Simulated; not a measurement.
One start relaxed at several levels (unnamed code in def2-TZVP; correlated levels with the program's default frozen cores; the program runs unrestricted): ZnH2, multiplicity 3.

```xyz
3

Zn     0.0051    -0.0100     0.0302
H      0.2536    -1.4619     0.0694
H     -0.2587     1.4719    -0.0997
```
Charge 0, spin multiplicity 3.

CCSD(T) started from a stationary point reached with PBE0/def2-TZVP. Bonds are judged by distance (1.2 times the sum of covalent radii, 1.32 for bridging hydrogen, 1.5 where pieces are held stiffly; atoms across a flat four-ring of two O, N, S or halogen bridges, and doubly bridged s-block atoms, are not joined).

The multiplicity alone is fixed; the levels may sit in different spatial states.

| level | first stationary point | lowering from it (kcal/mol) | final structure | point group | Zn–H bonds (Å) | lowest mode (cm⁻¹) | rough cost (core-s, shared machine) |
|---|---|---|---|---|---|---|---|
| PBE | minimum | 0.0 | same bonds, bent, 65°, with the ligands H···H only 1.83 Å apart | C2v | 1.711 to 1.712 | 590 | 20 |
| r2SCAN | minimum | 0.0 | same bonds, bent, 64°, with the ligands H···H only 1.81 Å apart | C2v | 1.695 | 631 | 70 |
| B3LYP (VWN5) | minimum | 0.0 | same bonds, bent, 65°, with the ligands H···H only 1.85 Å apart | C2v | 1.731 | 626 | 40 |
| PBE0 | minimum | 0.0 | same bonds, bent, 61°, with the ligands H···H only 1.75 Å apart | C2v | 1.713 | 607 | 40 |
| CCSD(T) | minimum | 0.0 | ___ | C2v | ___ | ___ | 300 (from a pre-relaxed start) |

Question: Estimate the withheld CCSD(T) entries.

Answer: 
- CCSD(T), final structure: same bonds, bent, 61°, with the ligands H···H only 1.74 Å apart
- CCSD(T), Zn–H bonds (Å): 1.716
- CCSD(T), lowest mode (cm⁻¹): 559

PBE: At this level the state lies 68.9 kcal/mol above the end found at multiplicity 1.
PBE, B3LYP (VWN5), PBE0: At the end point <S²> = 2.01.
r2SCAN: At this level the state lies 66.9 kcal/mol above the end found at multiplicity 1.
r2SCAN: At the end point <S²> = 2.02.
B3LYP (VWN5): At this level the state lies 71.2 kcal/mol above the end found at multiplicity 1.
PBE0: At this level the state lies 69.7 kcal/mol above the end found at multiplicity 1.
CCSD(T): At this level the state lies 72.8 kcal/mol above the end found at multiplicity 1.
CCSD(T): At the end point <S²> of the reference = 2.03.
CCSD(T): Frozen core orbitals: 5, fewer than the noble-gas cores hold.
